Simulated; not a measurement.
Values are calculated unless marked as measured or tabulated.
Rf3+, configuration [Rn] 5f12 6d2 7s1 (not the ground configuration). Code: a radial shooting solver on a logarithmic mesh with Libxc functionals. Model: scalar-relativistic Kohn-Sham, PBE, spin-polarised, spherical densities, point nucleus; open shells are filled with parallel spins first (spin-orbit coupling, left out, can overturn this in heavy ions).

Unscreened Slater integrals over Kohn-Sham orbitals (eV). They are taken over the spin-up orbitals.

\begin{tabular}{lr}
integral & value \\ \hline
F0(7s,7s) & 9.5502 \\
F0(7s,6d) & 10.555 \\
G2(7s,6d) & 3.8447 \\
F0(7s,5f) & 12.036 \\
G3(7s,5f) & 0.66777 \\
F0(7s,6p) & 11.411 \\
G1(7s,6p) & 1.4121 \\
F0(6d,6d) & 12.431 \\
F2(6d,6d) & 6.7130 \\
F4(6d,6d) & 4.5155 \\
F0(6d,5f) & 15.364 \\
F2(6d,5f) & 4.7613 \\
F4(6d,5f) & 2.4279 \\
G1(6d,5f) & 1.9971 \\
G3(6d,5f) & 1.6708 \\
G5(6d,5f) & 1.3115 \\
F0(6d,6p) & 14.234 \\
F2(6d,6p) & 6.9806 \\
G1(6d,6p) & 7.7582 \\
G3(6d,6p) & 4.8943 \\
F0(5f,5f) & 27.520 \\
F2(5f,5f) & 13.878 \\
F4(5f,5f) & 9.1644 \\
F6(5f,5f) & 6.7714 \\
F0(5f,6p) & 20.402 \\
F2(5f,6p) & 8.5520 \\
G2(5f,6p) & 4.7698 \\
G4(5f,6p) & 3.6639 \\
F0(6p,6p) & 17.612 \\
F2(6p,6p) & 9.6689 \\
\end{tabular}

Derived for the open shells (J is the average intra-shell exchange parameter used in DFT+U). 5f: F4/F2 = 0.660, F6/F2 = 0.488, J = (286 F2 + 195 F4 + 250 F6)/6435 = 1.158 eV. 6d: Racah B = F2/49 - 5 F4/441 = 0.08580 eV, C = 35 F4/441 = 0.3584 eV, C/B = 4.18, F4/F2 = 0.673, J = (F2 + F4)/14 = 0.8020 eV.

Time and hardware: the run behind this needed 0.39 s (wall time) on one thread (processor not recorded).
